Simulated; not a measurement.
Exchange energies: the exact (Fock) value of the Kohn-Sham orbitals and density-functional approximations, in hartree. Species: Rh4+ [Kr] 4d5; Rb4+ [Ar] 3d10 4s2 4p3; Md99+ [He]; Bi [Hg] 6p3; F2+ [He] 2s2 2p3. Method: non-relativistic Kohn-Sham, r2SCAN, spin-polarised, spherical densities, point nucleus; meta-GGA in the generalised Kohn-Sham scheme; computed with a radial shooting solver on a logarithmic mesh with Libxc functionals. Every spin shell is full or empty, so the densities are truly spherical. Functionals are evaluated on that one density, not self-consistently.

functional      Rh4+      Rb4+     Md99+        Bi       F2+
exact       -132.667  -96.5258  -62.8990  -366.194  -9.20203
LDA          -125.81   -91.185   -53.954   -352.40   -8.2549
PBE          -132.01   -96.116   -61.588   -364.84   -9.1192
PBEsol       -129.45   -94.089   -58.920   -359.61   -8.7934
revPBE       -132.22   -96.302   -62.509   -365.14   -9.1922
RPBE         -132.30   -96.370   -62.645   -365.26   -9.2128
PW86         -132.41   -96.535   -62.680   -364.63   -9.2418
WC           -131.37   -95.578   -60.362   -363.85   -8.9825
AM05         -126.32   -91.630   -55.972   -353.09   -8.4200
SOGGA        -129.43   -94.072   -58.778   -359.58   -8.7850
EV93         -132.33   -96.530   -65.229   -364.18   -9.4392
revTPSS      -131.42   -95.731   -62.902   -362.81   -9.1836
r2SCAN       -132.53   -96.496   -62.903   -365.47   -9.1919
MS2          -131.90   -96.098   -62.904   -363.67   -9.2246
TASK         -129.62   -94.201   -62.903   -359.58   -8.9646

Timing: 5 timed runs behind this took 0.09 to 0.45 s of wall time each (median 0.25 s), on one thread (processor not recorded).
